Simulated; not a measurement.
Question: Coulomb parameter of the 4d shell of the technetium ion Tc3+ in the model configuration [Kr] 4d3 5s1, as a second difference U = [E(n + 0.25) + E(n - 0.25) - 2 E(n)] / (0.25)^2 with all orbitals relaxed. "Bare": the charge of the atom changes with n. "Screened": the 5s shell takes up the change at fixed total charge, which measures U(4d,4d) + U(5s,5s) - 2 U(4d,5s). All-electron calculation, Dirac Kohn-Sham, PBEsol, spin-unpolarised, spherical densities, finite nucleus; open shells are shared between the two j in proportion to 2j + 1; Fermi nuclear charge, rms radius 4.4112 fm. Program: a radial shooting solver on a logarithmic mesh with Libxc functionals. Estimate both.

Answer: U(bare) = 13.704 eV, U(screened by 5s) = 1.735 eV.

Run times: 5 timed runs behind this needed 0.12 to 0.13 s of wall time each (median 0.12 s), on one thread (processor not recorded).
